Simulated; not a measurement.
The numbers below are computed, except where a source is named.
Species: the nickel ion Ni4+. Configuration: [Ar] 3d6. Code: a radial shooting solver on a logarithmic mesh with Libxc functionals. Model: scalar-relativistic Kohn-Sham, LDA (Slater exchange, Perdew-Wang correlation), spin-polarised, spherical densities, finite nucleus; open shells are filled with parallel spins first; Fermi nuclear charge, rms radius 3.7757 fm.

Normalised radial functions P(r) = r R(r), r in bohr:

r           3s up  4s down
0.001787   0.0638   0.0245
0.002309   0.0808   0.0310
0.003006   0.1025   0.0393
0.003883   0.1284   0.0493
0.005056   0.1606   0.0616
0.006531   0.1976   0.0758
0.008437   0.2397   0.0920
0.01099    0.2872   0.1101
0.01419    0.3336   0.1279
0.01848    0.3757   0.1440
0.02387    0.4011   0.1537
0.03108    0.3968   0.1518
0.04015    0.3456   0.1319
0.05186    0.2311   0.0876
0.06753    0.0371   0.0126
0.08724   -0.2131  -0.0837
0.1136    -0.4861  -0.1878
0.1467    -0.6756  -0.2576
0.1895    -0.6778  -0.2515
0.2468    -0.3940  -0.1308
0.3188     0.1407   0.0845
0.4151     0.7815   0.3215
0.5363     1.2215   0.4322
0.6927     1.2903   0.3190
0.902      1.0012  -0.0282
1.165      0.5852  -0.4531
1.517      0.2409  -0.7698
1.96       0.0690  -0.8067
2.552      0.0115  -0.5833
3.297      0.0011  -0.2913
4.258      0.0000  -0.0938
5.545      0.0000  -0.0166

3s up: eigenvalue -174.56 eV, 2 radial nodes at r = 0.0704, 0.300 bohr, <r> = 0.729 bohr, 90 % of the charge inside 1.09 bohr. 4s down (empty): eigenvalue -45.707 eV, 3 radial nodes at r = 0.0701, 0.291, 0.886 bohr, <r> = 1.97 bohr, 90 % of the charge inside 2.84 bohr.

Timing: the calculation behind this took 0.14 s (wall time) on one thread (processor not recorded).
